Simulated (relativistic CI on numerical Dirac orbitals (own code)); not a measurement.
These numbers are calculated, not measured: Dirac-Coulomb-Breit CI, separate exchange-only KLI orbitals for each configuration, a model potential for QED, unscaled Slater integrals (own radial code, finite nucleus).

Configuration list (outside the closed core [Kr] 4d10): 4f14 5s2 5p6, 4f14 5s2 5p5 5d, 4f14 5s2 5p5 5f, 4f14 5s 5p6 5d, 4f14 5s2 5p5 5g, 4f14 5s 5p6 5f, 4f14 5s2 5p5 6s, 4f14 5s 5p6 5g, 4f14 5s2 5p5 6p, 4f14 5s2 5p5 6d, 4f14 5s 5p6 6s, 4f13 5s2 5p6 5d, 4f14 5s2 5p5 6f, 4f14 5s2 5p5 7s, 4f14 5s 5p6 6p, 4f14 5p6 5d2, 4f14 5p5 5d3, 4f14 5p5 5d2 5f, 4f14 5p5 5d2 5g, 4f14 5p5 5d2 6s, 4f14 5p6 5f2, 4f14 5p5 5d 5f2, 4f14 5p5 5f3, 4f14 5p5 5f2 5g, 4f14 5p5 5f2 6s, 4f14 5p6 5g2, 4f14 5p5 5d 5g2, 4f14 5p5 5f 5g2, 4f14 5p5 5g3, 4f14 5p5 5g2 6s. Double excitations out of closed p, d and f shells are left out; levels of such configurations are missing from the list, as are those of other unlisted configurations, and high levels can miss mixing partners. These lack a partner that the ground configuration has and come out too high: 4f14 5s2 5p5 6p, 4f14 5s2 5p5 6d, 4f13 5s2 5p6 5d, 4f14 5s2 5p5 6f, 4f14 5s2 5p5 7s.

At this charge energies of transitions that change n are usually good to better than 1 %, and those within a shell (Δn = 0) to a few per cent.

Outline of the computed level scheme of Og LI. Lowest level of each configuration: 4f14 5s2 5p6 1S_0 at 0.000 eV; 4f14 5s2 5p5 5d 3P°_0 at 181.325 eV; 4f14 5s2 5p5 5f 3D_1 at 482.221 eV; 4f14 5s2 5p5 6s 3P°_2 at 603.920 eV; 4f14 5s2 5p5 6p 3P_1 at 669.586 eV; 4f14 5s 5p6 5d 3D_1 at 703.393 eV; 4f14 5s2 5p5 5g 3F°_2 at 733.329 eV.

Some strong electric-dipole decays among the lowest 45 levels: 4f14 5s2 5p5 5d 3D°_1 → 4f14 5s2 5p6 1S_0 (1.5e+13 s⁻¹); 4f14 5s2 5p5 6s 1P°_1 → 4f14 5s2 5p6 1S_0 (1.0e+13 s⁻¹); 4f14 5s 5p6 5d 3D_2 → 4f14 5s2 5p5 5d 3F°_3 (1.0e+13 s⁻¹); 4f14 5s 5p6 5d 3D_3 → 4f14 5s2 5p5 5d 3F°_4 (8.8e+12 s⁻¹); 4f14 5s 5p6 5d 3D_1 → 4f14 5s2 5p5 5d 3P°_1 (6.3e+12 s⁻¹); 4f14 5s 5p6 5d 3D_1 → 4f14 5s2 5p5 5d 3D°_2 (6.1e+12 s⁻¹); 4f14 5s 5p6 5d 1D_2 → 4f14 5s2 5p5 5d 1D°_2 (5.8e+12 s⁻¹); 4f14 5s 5p6 5d 1D_2 → 4f14 5s2 5p5 5d 3D°_3 (4.3e+12 s⁻¹).

LS names give the leading component of a level, which can be under half, so a name can repeat, a term be missing and a line seem to break the LS rules.

Run time: the run behind this took 7.4 s (wall time) on one thread of Arm Neoverse V2. The host was shared, so the time is rough.
